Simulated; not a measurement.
`[SH][Zn][SH]` + CH₃SH → `C[S][Zn][SH]` + H₂S  (ligand exchange at a Zn–S bond)

Isolated molecules relaxed with PBE0-D4/def2-TZVP; ΔE leaves out vibrations. CBS: MP2 limit from def2 TZ/QZ plus the TZ coupled-cluster correction, frozen cores. This one scheme is used for every species. DFT in def2-TZVPP. Scalar relativity is left out up to krypton. One conformer a species, not always the lowest.

| level | ΔE (kJ/mol) |
| --- | --- |
| BLYP | 12.2 |
| RPA@PBE/def2-TZVPP | 12.1 |
| MP2/def2-TZVPP | 11.9 |
| MP2/def2-QZVPP | 11.7 |

**Question.** What does CCSD(T)/CBS give? (Estimate.)

**Answer.** Computed: +12.1 kJ/mol. The listed levels differ from it by 0.1, 0.0, -0.2, -0.4 kJ/mol.

Largest T1 diagnostic among the species: 0.014.

Leaving LDA and LC-ωPBE aside and taking each functional with its dispersion term where it has one, the values, not all of them listed here, spread over 5.0 kJ/mol, from BLYP-D4 to PBE-QIDH. From BLYP to BHLYP (50 % exact exchange), in def2-TZVPP and without D4, ΔE moves by +3.5 kJ/mol. In def2-TZVPP, CCSD(T) changes the Hartree–Fock value by −5.5 kJ/mol (the triples alone add −1.1 kJ/mol) and MP2 by −6.2 kJ/mol.

Wall times of runs on species here (3 to 8 atoms): CCSD(T)/def2-TZVPP single point (2 runs), 0.3 to 1.4 s each; PBE0-D4/def2-TZVP vibrational analysis (4 runs), 2.9 s to 2.1 min each. They ran on 2 to 4 threads of Intel Xeon 6975P-C (where recorded). Some hosts were shared, so the times are rough. The program was a development build.
